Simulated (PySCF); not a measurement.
CH2GaNO3. Atoms are numbered in the order given.

```xyz
8

Ga    -0.0007     0.7029     0.0000
N      0.0352    -1.1125     0.0000
C      0.0131    -2.3152     0.0000
O     -0.0034    -3.4899     0.0000
O     -1.5308     1.5822     0.0000
H     -2.3005     0.9983     0.0000
O      1.4979     1.6346     0.0000
H      2.2867     1.0769     0.0000
```

The structure is a stationary point at r2SCAN-D4/def2-SVP. Other conformers were not sampled.

Level of theory: PySCF with PBE/def2-TZVP.

ESP charges are fitted to the potential on shells at 1.4 to 2.0 van der Waals radii. Atomic charges (e):

```
atom    IAO  Mulliken  meta-Löwdin  ESP fit
----  -----  --------  -----------  -------
Ga1    1.11         …         0.98     1.04
N2    -0.53         …        -0.44    -0.77
C3     0.48      0.22         0.44     0.68
O4    -0.35     -0.19        -0.34    -0.39
O5    -0.72     -0.47        -0.67    -0.66
H6     0.36         …         0.35     0.37
O7    -0.72     -0.47        -0.67    -0.66
H8     0.37         …         0.35     0.37
```

**Question.** Fill in the missing entries. (Estimate from the structure and the level; the computed values follow.)

**Answer.** 
- Ga1, Mulliken: 0.46
- N2, Mulliken: -0.19
- H6, Mulliken: 0.31
- H8, Mulliken: 0.31
